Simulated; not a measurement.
Reactions of BrClH3NSi (`N[SiH](Cl)Br`).

Gas-phase electronic energies from the program, PBE0-D4/def2-TZVP geometries. CBS: MP2 limit from def2 TZ/QZ plus the TZ coupled-cluster correction, frozen cores. This one scheme is used for every species, atoms too. Open shells (•) are unrestricted, without spin–orbit coupling. Spin–orbit coupling would lower the free atoms: a little for Cl, F. For Br, Ge, Se outer-core shells are correlated without core-valence functions, so the limit isn't a true one: a few kJ/mol of doubt a bond, and 10 to 20 or more in all where bonds break to atoms. Scalar relativity is left out up to krypton. One conformer a species, not always the lowest. Close contacts that the SMILES don't draw, and that count in the energies: Br···B 2.50 Å in `B[SiH](Cl)Br`; Cl···B 2.18 Å in `B[SiH](N)Cl`.

(1) Order these by ΔE at CCSD(T)/CBS, lowest first. (An estimate is asked.)
A. `N[SiH](Cl)Br` → `Cl[Si]Br` + NH₃
B. `N[SiH](Cl)Br` → Cl• + `N[SiH]Br`•
C. `N[SiH](Cl)Br` + F• → `N[Si](Cl)Br`• + H–F
D. `N[SiH](Cl)Br` + H₂Se → `N[SiH]([SeH])Br` + HCl
E. `N[SiH](Cl)Br` + `BBN` → `B[SiH](N)Cl` + `NBBr`
F. `N[SiH](Cl)Br` + `[NH2][GeH2][OH]` → `[NH2][GeH2][O][SiH](N)Cl` + HBr
G. `N[SiH](Cl)Br` → `ClBr` + `N[SiH]`
H. `N[SiH](Cl)Br` + BH₃ → `B[SiH](Cl)Br` + NH₃

Largest T1 diagnostic: 0.015, for `N[SiH]`.

Results:

(1) C (-190.0 kJ/mol), F (-44.8 kJ/mol), E (+18.8 kJ/mol), D (+31.4 kJ/mol), H (+80.5 kJ/mol), A (+208.9 kJ/mol), B (+480.5 kJ/mol), G (+497.7 kJ/mol).

Wall times of runs on species here (2 to 13 atoms): PBE0-D4/def2-TZVP relaxation (19 runs), 0.65 to 48 s each on 2 to 4 threads, plus one NVIDIA H100 GPU for one of the runs; PBE0-D4/def2-TZVP vibrational analysis (18 runs), 1.2 s to 2.6 min each on 2 to 4 threads. They ran on various AMD EPYC and Arm Neoverse processors (where recorded). Some hosts and some GPUs were shared with other jobs. The program was a development build.
